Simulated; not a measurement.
Reaction (hydrogenolysis of a B–O bond): `COB(N)O` + H₂ → `NBO` + CH₃OH

Isolated molecules relaxed with PBE0-D4/def2-TZVP; ΔE leaves out vibrations. CCSD(T)/CBS is the MP2 limit (def2-TZVPP, def2-QZVPP) plus CCSD(T) − MP2 in def2-TZVPP, frozen cores. This one scheme is used for every species. Functionals use def2-TZVPP. Each species was taken in one conformer, which may not be the lowest.

```
         level  ΔE (kJ/mol)  difference from CCSD(T)/CBS
     r2SCAN-D4         98.6                          5.5
        B97M-V         97.0                          3.9
       PBE0-D4         90.0                         -3.1
        B2PLYP         89.6                         -3.5
        revPBE         75.5                        -17.6
        r2SCAN         96.9                          3.8
  MP2/def2-SVP        106.5                         13.4
 HF/def2-QZVPP         84.7                         -8.4
  HF/CBS(def2)         84.6                         -8.5
CCSD/CBS(def2)         90.4                         -2.7
   CCSD(T)/CBS         93.1                            0
```

Largest T1 diagnostic among the species: 0.012.

At CCSD(T), def2-SVP lies +8.6 kJ/mol from the extrapolated value and def2-TZVPP +0.5 kJ/mol. From BLYP to BHLYP (50 % exact exchange), in def2-TZVPP and without D4, ΔE moves by +7.7 kJ/mol.

CCSD(T)/CBS has its own doubt, a few kJ/mol and more with outer-core shells, so smaller differences from it don't rank the levels.

Wall-clock times of runs on species here (2 to 11 atoms): CCSD(T)/def2-SVP single point (4 runs), 0.1 to 4.4 s each; B97M-V/def2-TZVPP single point (4 runs), 0.15 to 7.5 s each; PBE0-D4/def2-TZVP relaxation (4 runs), 0.15 to 19 s each; PBE0-D4/def2-TZVP vibrational analysis (4 runs), 0.15 s to 1.9 min each. They ran on 2 to 4 threads (processor not recorded). The program was a development build.
